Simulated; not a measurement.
Total energies of C4H14MoO6, SMILES `C[O][Mo]([OH])([OH])([O]C)([O]C)[O]C`.

| atom | x (Å) | y (Å) | z (Å) |
| --- | --- | --- | --- |
| C1 | -0.4790 | 2.6918 | 1.0341 |
| O2 | -0.7743 | 1.7502 | 0.0596 |
| Mo3 | -0.1479 | 0.0081 | -0.2400 |
| O4 | 1.5338 | 0.5975 | 0.5549 |
| O5 | -0.7251 | -0.2963 | 1.5946 |
| O6 | 0.5138 | -1.7637 | -0.1660 |
| C7 | 1.3309 | -2.4330 | 0.7262 |
| O8 | -1.8430 | -0.3912 | -0.8844 |
| C9 | -3.1220 | -0.0664 | -0.4486 |
| O10 | 0.7276 | 0.2179 | -1.8550 |
| C11 | 1.9759 | -0.1654 | -2.3323 |
| H12 | -0.7671 | 2.3070 | 2.0206 |
| H13 | -1.0383 | 3.6098 | 0.8329 |
| H14 | 0.5946 | 2.9169 | 1.0340 |
| H15 | 1.5020 | 0.7538 | 1.5009 |
| H16 | -0.4963 | -1.1340 | 2.0024 |
| H17 | 2.1549 | -1.7804 | 1.0453 |
| H18 | 1.7437 | -3.3277 | 0.2503 |
| H19 | 0.7744 | -2.7626 | 1.6170 |
| H20 | -3.2403 | 1.0236 | -0.4407 |
| H21 | -3.2680 | -0.4389 | 0.5723 |
| H22 | -3.8635 | -0.5125 | -1.1160 |
| H23 | 2.7575 | 0.3144 | -1.7334 |
| H24 | 2.0824 | -1.2537 | -2.2502 |
| H25 | 2.0734 | 0.1347 | -3.3783 |

The species carries charge 0 and has multiplicity 1. Correlated methods include outer-core shells of Mo, which these sets cover unevenly. Mo takes the def2 core potential. The structure was optimised at the PBE0-D4/def2-TZVP level. It is one conformer, not always the lowest. Basis def2-TZVPP.

RPA on PBE orbitals: Hartree–Fock energy of these orbitals -676.41196 Eh, correlation -4.25634 Eh (frozen core).

| functional | energy without D4 (Eh) | D4 term (kJ/mol) |
| --- | --- | --- |
| LDA (SPW92) | -676.01616 | – |
| PBE | -680.16348 | -69.1 |
| BLYP | -680.64700 | -146.8 |
| r2SCAN | -680.55257 | -19.6 |
| B97M-V | -680.69305 | – |
| B3LYP | -680.83364 | -109.0 |
| BHLYP | -680.30195 | -82.6 |
| CAM-B3LYP | -680.51065 | -60.6 |
| B2PLYP | -680.28115 | – |
| PBE-QIDH | -679.95351 | – |

Give the same for revPBE, PBE0, r2SCANh, r2SCAN0, HSE06 (plane-wave form), LC-ωPBE, ωB97X-V, ωB97M-V. (Best estimate.)

Computed: 
```
             functional  energy without D4 (Eh)  D4 term (kJ/mol)
                 revPBE              -680.67314            -200.9
                   PBE0              -680.09768             -59.6
                r2SCANh              -680.47713             -20.6
                r2SCAN0              -680.36831             -22.5
HSE06 (plane-wave form)              -680.06774             -55.7
                LC-ωPBE              -680.42780                 –
                ωB97X-V              -680.54243                 –
                ωB97M-V              -680.46022                 –
```

B3LYP takes the VWN-RPA correlation (the form of Gaussian; ORCA's B3LYP/G). HSE06 is the plane-wave form, built on full-range PBE exchange. The double hybrids freeze the cores in their second-order part.

LC-ωPBE has ω = 0.4 bohr⁻¹.

Wall times of runs on this molecule (25 atoms): PBE0-D4/def2-TZVPP single point, 2.6 s; B97M-V/def2-TZVPP single point, 3.3 s; wB97X-V/def2-TZVPP single point, 4.1 s; LC-wPBE/def2-TZVPP single point, 4.3 s; wB97M-V/def2-TZVPP single point, 4.9 s; PBE0-D4/def2-TZVP relaxation, 27 s. They ran on one NVIDIA H100 GPU, with 11 threads of AMD EPYC 7R13. The hosts were shared, and the program was a development build.
